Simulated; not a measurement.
Reactions of CH4ClNSi, SMILES `[SiH3]N=CCl`.

Calculated with an electronic-structure code (gas phase, PBE0-D4/def2-TZVP geometries, no zero-point term in ΔE). CBS: MP2 limit from def2 TZ/QZ plus the TZ coupled-cluster correction, frozen cores. This one scheme is used for every species. Double bonds are as drawn, so ΔE can hold a change between cis and trans. For Mg outer-core shells are correlated without core-valence functions, which leaves a few kJ/mol of doubt a bond. Each species was taken in one conformer, which may not be the lowest.

**Question.** Order these by ΔE at CCSD(T)/CBS, lowest first. (Estimate.)
A. `[SiH3]/N=C/Cl` + `S[SiH2]S` → `[SiH3]S[SiH2]S` + `N=CCl`
B. `[SiH3]/N=C/Cl` + `C#CO` → `OC#C[SiH3]` + `N=CCl`
C. `[SiH3]/N=C/Cl` + `CS[Si]O` → `CS[Si]O[SiH3]` + `N=CCl`
D. `[SiH3]/N=C/Cl` + `[OH][Mg][SH]` → `[SiH3][O][Mg][SH]` + `N=CCl`

**Answer.** D (-0.80 eV), C (-0.48 eV), A (-0.20 eV), B (+0.01 eV).

Largest T1 diagnostic: 0.014, for `CS[Si]O[SiH3]`.

Wall-clock times of runs on species here: PBE0-D4/def2-TZVP vibrational analysis (8 runs), 10 s to 2.1 min each. They ran on 2 to 4 threads of various Arm Neoverse and Intel Xeon processors (where recorded). Some shared hosts; development build.
